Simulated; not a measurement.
## Which isomer of CH3F3Sn gives these data?

These gas-phase data were calculated for one isomer of CH3F3Sn at PBE0-D4/def2-SVP (harmonic, unscaled wavenumbers; equilibrium rotational constants with average atomic masses):

- rotational constants: 2.83, 2.586, 2.586 GHz
- all wavenumbers above 1500 cm⁻¹: 3223, 3223, 3088

Candidates:

(1) `[CH3][Sn]([F])([F])[F]`, a singlet
(2) `F[C](F)(F)[SnH3]`, a singlet
(3) `F[CH2][SnH]([F])[F]`, a singlet

Q: Which structure fits?

A: Candidate (1). No mode falls between 1650 and 2000 cm⁻¹, where the Sn–H stretch of (2), (3) would stand.

The same quantities for all candidates:

```tsv
	rotational constants (GHz)	wavenumbers above 1500 cm⁻¹	E above the lowest, PBE0-D4/def2-SVP (kcal/mol)
(1)	2.83, 2.586, 2.586	3223, 3223, 3088	0.0
(2)	5.245, 1.425, 1.425	1972, 1972, 1959	66.6
(3)	4.274, 1.857, 1.529	3156, 3075, 1973	36.5
```

Each candidate is one conformer. Atoms past krypton carry core potentials. Programs: an electronic-structure code.

Cost: 7 timed runs behind this (inputs of 8 atoms) took 11 to 77 s of wall time each (median 49 s), on 2 threads of Arm Neoverse V2. The hosts were shared with other jobs. The program was a development build.
